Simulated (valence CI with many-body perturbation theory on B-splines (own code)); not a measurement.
## Ds6+: E2, M1 decay

Level of theory: configuration interaction combined with many-body perturbation theory (CI+MBPT): four valence electrons over a frozen Dirac-Fock core [Rn] 5f14, radial functions for each j: 9 s, 9 p, 10 d, 8 f, 5 g, 3 h, 1 i, with the one-electron correlation potential Σ1 (screened to all orders), the two-electron term Σ2, the three-electron term Σ3, Breit, model QED; selected single and double excitations, second order for the rest, scaled by the run's own slope (own B-spline code, finite nucleus).

No measured levels were compared; by estimate terms of the open shell hold to 2 to 4 % of their energy, and close levels can change places; different configurations can be misplaced against each other by 1,000 to 8,000 cm⁻¹. Core correlation moves these levels by up to 14000 cm⁻¹, and in measured spectra 5 to 20 % of such shifts remained as error; rates that hang on mixing are uncertain with them. The start configuration was taken from a lighter ion of the sequence.

Lines 51 to 100 of 120 in falling wavelength, among levels below 18.911 eV, chosen from the decays that carry over 1 % of a level's rate. Wavelengths and rates use the calculated energies, so an error of 2000 cm⁻¹ moves a line at 3500 Å by 7 % and its rate by three times that or more. Electric multipoles are in the length gauge, E1 and E2 with the static RPA response of the core. Weak lines are less certain than strong ones. Lines between different terms over intervals too small for the method are left out, as are lines whose strength nearly cancels.

Levels are named by their leading jj configuration (3d3/2^4 stands for four electrons in 3d with j = 3/2), which in mixed levels can hold well under half, so a name can repeat and another be missing. Letters in brackets count levels of one name in rising energy.

```csv
λ vac (Å),Upper,Lower,Type,A (s⁻¹),Branch %
3516,(6d3/2^2 6d5/2^2) J=2 [d],(6d3/2^2 6d5/2^2) J=1,M1,2.37e+00,1.5
3500,(6d3/2^2 6d5/2^2) J=6,(6d3/2^3 6d5/2) J=4,E2,1.40e-01,32.8
3496,(6d3/2^2 6d5/2 7s) J=3 [a],(6d3/2^2 6d5/2^2) J=3 [b],M1,8.12e+01,15.9
3484,(6d3/2 6d5/2^3) J=1 [a],(6d3/2^2 6d5/2^2) J=1,M1,2.01e+02,19.9
3447,(6d3/2^2 6d5/2^2) J=3 [b],(6d3/2^3 6d5/2) J=3,M1,2.54e+01,11.8
3435,(6d3/2 6d5/2^3) J=2 [a],(6d3/2^2 6d5/2^2) J=2 [b],M1,1.53e+02,21.4
3380,(6d3/2^2 6d5/2^2) J=4 [b],(6d3/2^3 6d5/2) J=3,M1,4.98e+01,73.5
3377,(6d3/2^3 6d5/2) J=2,(6d3/2^4) J=0,E2,8.95e-01,3.5
3325,(6d3/2^2 6d5/2^2) J=2 [a],(6d3/2^3 6d5/2) J=1,M1,3.86e+02,79.4
3325,(6d3/2 6d5/2^3) J=4 [a],(6d3/2^2 6d5/2^2) J=3 [a],M1,1.57e+02,29.3
3299,(6d3/2^2 6d5/2 7s) J=3 [a],(6d3/2^2 6d5/2^2) J=2 [b],M1,1.25e+02,24.4
3293,(6d3/2 6d5/2^3) J=3 [a],(6d3/2^2 6d5/2^2) J=2 [a],M1,4.50e+02,53.6
3265,(6d3/2 6d5/2^3) J=6,(6d3/2^2 6d5/2^2) J=5,M1,2.05e+02,56.0
3214,(6d3/2^2 6d5/2^2) J=3 [b],(6d3/2^3 6d5/2) J=4,M1,1.69e+02,79.0
3214,(6d3/2^2 6d5/2^2) J=3 [b],(6d3/2^3 6d5/2) J=4,E2,2.55e+00,1.2
3195,(6d3/2^2 6d5/2^2) J=2 [b],(6d3/2^3 6d5/2) J=2,M1,1.87e+01,19.9
3178,(6d3/2 6d5/2^3) J=4 [a],(6d3/2^2 6d5/2^2) J=4 [a],M1,3.28e+02,61.3
3166,(6d3/2^2 6d5/2 7s) J=3 [b],(6d3/2^2 6d5/2^2) J=3 [b],M1,8.15e+01,16.6
3155,(6d3/2^2 6d5/2^2) J=4 [b],(6d3/2^3 6d5/2) J=4,M1,2.36e+00,3.5
3124,(6d3/2 6d5/2^3) J=0,(6d3/2^2 6d5/2^2) J=1,M1,3.31e+02,53.5
3029,(6d3/2^2 6d5/2^2) J=3 [b],(6d3/2^3 6d5/2) J=2,M1,1.21e+01,5.6
2951,(6d3/2 6d5/2^3) J=5,(6d3/2^2 6d5/2^2) J=4 [a],M1,5.71e+01,15.8
2923,(6d3/2 6d5/2^3) J=2 [a],(6d3/2^2 6d5/2^2) J=1,M1,1.08e+02,15.1
2897,(6d3/2 6d5/2^3) J=1 [a],(6d3/2^2 6d5/2^2) J=2 [a],M1,3.51e+02,34.8
2750,(6d3/2 6d5/2^3) J=1 [a],(6d3/2^2 6d5/2^2) J=0 [a],M1,3.54e+02,35.2
2710,(6d3/2^2 6d5/2^2) J=2 [c],(6d3/2^3 6d5/2) J=3,M1,3.06e+02,59.1
2661,(6d3/2 6d5/2^3) J=2 [a],(6d3/2^2 6d5/2^2) J=3 [a],M1,1.77e+02,24.7
2652,(6d3/2^3 7s) J=1,(6d3/2^3 6d5/2) J=3,E2,6.61e+00,3.5
2579,(6d3/2^2 6d5/2 7s) J=3 [a],(6d3/2^2 6d5/2^2) J=3 [a],M1,2.17e+01,4.2
2498,(6d3/2 6d5/2^3) J=2 [a],(6d3/2^2 6d5/2^2) J=2 [a],M1,1.69e+01,2.4
2489,(6d3/2^2 6d5/2 7s) J=3 [a],(6d3/2^2 6d5/2^2) J=4 [a],M1,2.91e+01,5.7
2445,(6d3/2^2 6d5/2^2) J=2 [c],(6d3/2^3 6d5/2) J=2,M1,1.33e+02,25.7
2440,(6d3/2^2 6d5/2^2) J=4 [c],(6d3/2^3 6d5/2) J=3,M1,1.28e+02,35.3
2439,(6d3/2^2 6d5/2^2) J=2 [b],(6d3/2^3 6d5/2) J=1,M1,4.85e+01,51.5
2397,(6d3/2^3 7s) J=1,(6d3/2^3 6d5/2) J=2,M1,5.32e+01,27.9
2397,(6d3/2^3 7s) J=1,(6d3/2^3 6d5/2) J=2,E2,1.80e+01,9.4
2299,(6d3/2^3 7s) J=2,(6d3/2^3 6d5/2) J=3,M1,7.47e+01,20.9
2299,(6d3/2^3 7s) J=2,(6d3/2^3 6d5/2) J=3,E2,5.10e+00,1.4
2193,(6d3/2^3 7s) J=2,(6d3/2^3 6d5/2) J=4,E2,4.42e+01,12.4
2140,(6d3/2 6d5/2^3) J=3 [a],(6d3/2^3 6d5/2) J=3,M1,1.03e+01,1.2
2105,(6d3/2^3 7s) J=2,(6d3/2^3 6d5/2) J=2,E2,1.42e+01,4.0
2045,(6d3/2 6d5/2^3) J=4 [a],(6d3/2^3 6d5/2) J=3,M1,1.33e+01,2.5
1976,(6d3/2^2 6d5/2^2) J=2 [c],(6d3/2^3 6d5/2) J=1,E2,6.57e+00,1.3
1975,(6d3/2^2 6d5/2^2) J=2 [d],(6d3/2^3 6d5/2) J=3,E2,2.12e+01,13.8
1975,(6d3/2^2 6d5/2^2) J=2 [d],(6d3/2^3 6d5/2) J=3,M1,2.21e+00,1.4
1971,(6d3/2 6d5/2^3) J=3 [a],(6d3/2^3 6d5/2) J=2,M1,4.41e+01,5.3
1960,(6d3/2 6d5/2^3) J=4 [a],(6d3/2^3 6d5/2) J=4,E2,5.82e+00,1.1
1948,(6d3/2 6d5/2^3) J=5,(6d3/2^3 6d5/2) J=3,E2,5.16e+00,1.4
1945,(6d3/2^3 7s) J=1,(6d3/2^3 6d5/2) J=1,E2,7.54e+01,39.5
1871,(6d3/2 6d5/2^3) J=5,(6d3/2^3 6d5/2) J=4,E2,6.04e+00,1.7
```

Run time: the calculation behind this took 5.3 min (wall time) on one thread of Intel Xeon at 2.3 GHz. The host was shared with other jobs.
